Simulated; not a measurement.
Reactions of CH7BNP (`CB(N)P`).

Program: an electronic-structure code. Geometries: PBE0-D4/def2-TZVP. ΔE: electronic, gas phase. CBS: MP2 limit from def2 TZ/QZ plus the TZ coupled-cluster correction, frozen cores. This one scheme is used for every species, atoms too. Functionals use def2-TZVPP. B3LYP here is the variant with VWN-RPA as its local correlation; programs differ in this. Open shells (•) are unrestricted, without spin–orbit coupling. Spin–orbit coupling would lower the free atoms: a little for B, C. def2 core potentials past Kr. For Ga, Ge, Te outer-core shells are correlated without core-valence functions, so the limit isn't a true one: a few kJ/mol of doubt a bond, and 10 to 20 or more in all where bonds break to atoms. Scalar relativity is left out up to krypton. One conformer a species, not always the lowest. Close contacts that the SMILES don't draw, and that count in the energies: Ga···S 2.53 Å in `S[PH][GaH2]`.

```json
{"reaction": "`CB(N)P` + `N=CF` → `F/C=N/P` + `CBN`", "B3LYP-D4 (eV)": "0.37", "ωB97X-V (eV)": "0.39", "CCSD(T)/CBS(def2) (eV)": "0.43"}
{"reaction": "`CB(N)P` → B• + C• + 7 H• + N• + P•", "B3LYP-D4 (eV)": "41.05", "ωB97X-V (eV)": "41.02", "CCSD(T)/CBS(def2) (eV)": "40.58"}
{"reaction": "`CB(N)P` + `[SiH3][CH2][GeH2][SH]` → `[PH2][GeH2][SH]` + `CB(N)C[SiH3]`", "B3LYP-D4 (eV)": "-0.36", "ωB97X-V (eV)": "-0.31", "CCSD(T)/CBS(def2) (eV)": "-0.28"}
{"reaction": "`CB(N)P` + `BN[SiH2]OC` → `BNB(C)N` + `CO[SiH2]P`", "B3LYP-D4 (eV)": "-0.31", "ωB97X-V (eV)": "-0.29", "CCSD(T)/CBS(def2) (eV)": "-0.28"}
{"reaction": "`CB(N)P` + `O[SiH2]S` → `O[SiH](P)S` + `CBN`", "B3LYP-D4 (eV)": "-0.14", "ωB97X-V (eV)": "-0.11", "CCSD(T)/CBS(def2) (eV)": "-0.12"}
{"reaction": "`CB(N)P` + `S[PH][GaH2]` → `P[PH][GaH2]` + `CB(N)S`", "B3LYP-D4 (eV)": "-0.37", "ωB97X-V (eV)": "-0.39", "CCSD(T)/CBS(def2) (eV)": "-0.39"}
{"reaction": "`CB(N)P` + `O[SiH]([SiH3])[TeH]` → `CB(N)[TeH]` + `O[SiH]([SiH3])P`", "B3LYP-D4 (eV)": "0.10", "ωB97X-V (eV)": "0.09", "CCSD(T)/CBS(def2) (eV)": "0.08"}
{"reaction": "`CB(N)P` + `Cl[SiH]1CN1` → `CB(N)Cl` + `P[SiH]1CN1`", "B3LYP-D4 (eV)": "-0.06", "ωB97X-V (eV)": "-0.05", "CCSD(T)/CBS(def2) (eV)": "-0.05"}
{"reaction": "`CB(N)P` + H₂S → `CB(N)S` + PH₃", "B3LYP-D4 (eV)": "-0.54", "ωB97X-V (eV)": "-0.54", "CCSD(T)/CBS(def2) (eV)": "-0.53"}
{"reaction": "`CB(N)P` + dimethylamine → `CN(C)P` + `CBN`", "B3LYP-D4 (eV)": "0.24", "ωB97X-V (eV)": "0.26", "CCSD(T)/CBS(def2) (eV)": "0.28"}
```

Largest T1 diagnostic: 0.014, for `P[PH][GaH2]`.

Wall-clock times of runs on species here (3 to 15 atoms): PBE0-D4/def2-TZVPP single point (25 runs), 0.25 to 4.7 s each on 2 to 4 threads; B3LYP-D4/def2-TZVPP single point (25 runs), 0.25 to 7.5 s each on 2 to 4 threads; wB97X-V/def2-TZVPP single point (25 runs), 0.45 to 13 s each on 2 to 4 threads; PBE0-D4/def2-TZVP relaxation (25 runs), 0.6 to 72 s each on 2 to 4 threads; CCSD(T)/def2-TZVPP single point (25 runs), 0.3 s to 7.6 min each on 2 to 4 threads, plus one NVIDIA H100 GPU for one of the runs; PBE0-D4/def2-TZVP vibrational analysis (20 runs), 2.9 s to 4.4 min each on 2 to 4 threads. They ran on various AMD EPYC, Arm Neoverse and Intel Xeon processors (where recorded). Some hosts and some GPUs were shared, so the times are rough. The program was a development build.
